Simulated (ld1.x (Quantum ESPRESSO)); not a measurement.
# Configuration tests for plutonium (Pu) (TM)

ld1.x (Quantum ESPRESSO) 7.5 input, shortened:

```
&input
   title='Pu', zed=94., rel=2, dft='PBE', iswitch=3,
   config='[Rn] 5f6 6d0 7s1 7p1', rel_dist='average'
 /
 &inputp
   pseudotype=2, tm=.true., lloc=0,
   nlcc=.true., new_core_ps=.true.
 /
4
6P  2  1   6.00   0.00  2.70  2.70  0.0
6D  3  2   0.00   0.00  0.95  0.95  0.0
5F  4  3   6.00   0.00  1.70  1.70  0.0
6S  1  0   2.00   0.00  1.60  1.60  0.0
 &test
   configts(1)='5f6 6s2 6p6 6d0 7s1 7p1'
 /
```

Open shells are filled in proportion to 2j + 1 (rel_dist='average').

Occupied shells without a wave of their own: 7p, 7s. They enter only through the test configuration that unscreens the potential, and ld1.x also counts them in the model core charge.

Energies are relative to the spin-unpolarised reference configuration 5f6 6s2 6p6 6d0 7s1 7p1; without spin polarisation the order of configurations can differ from experiment. Not all tests gave a result: 4 of 7 tests not solved or not reliable. Left out of the table: 5f6 6s2 6p5 6d0 7s2 7p0 (solver errors, printed error -39 meV); 5f6 6s2 6p6 6d0.5 7s1.5 7p0 (solver errors, printed error -1883 eV); 5f5 6s2 6p6 6d1 7s1 7p0 (solver errors, printed error -1910 eV); 5f6 6s2 6p6 6d1 7s0 7p0 (solver errors, printed error -4.0 eV). The frozen-core shift is the all-electron ΔE with the core orbitals held at their reference shape minus the fully relaxed ΔE.

ld1.x takes every shell without a wave as core, so the model core holds the 7p, 7s electrons as well and exchange and correlation see them twice. This cancels in the reference configuration, but the file is broken for other ones, and its errors say nothing about a proper core correction.

| valence configuration | charge | ΔE all-electron (eV) | error AE − PS (meV) | frozen-core shift (meV) |
| --- | --- | --- | --- | --- |
| 5f6 6s2 6p6 6d0 7s2 7p0 | 0 | -2.955 | +23 | +0.2 |
| 5f6 6s2 6p6 6d0 7s1 7p0 | +1 | 3.394 | -205 | 0.0 |
| 5f6 6s2 6p6 6d0 7s0 7p0 | +2 | 15.124 | -666 | +0.3 |

Levels in the configuration 5f6 6s2 6p6 6d0 7s2 7p0:

| level | all-electron (eV) | pseudo (eV) |
| --- | --- | --- |
| 5f j=5/2 | -2.473 | -2.516 |
| 5f j=7/2 | -1.463 | -1.505 |
| 6s j=1/2 | -48.781 | -48.828 |
| 6p j=1/2 | -29.913 | -29.965 |
| 6p j=3/2 | -20.043 | -20.093 |
| 7s j=1/2 | -3.871 | -3.982 |

An occupied level of the Bessel-basis test differs from the generator's by 0.36 Ry, so cutoffs and ghosts were not judged. The 6d radius (0.95 bohr) lies inside the outermost node of the all-electron wave (1.03 bohr), which a nodeless pseudo-wave cannot match soundly.

The run behind this took 16 s of wall time on one thread (processor not recorded).
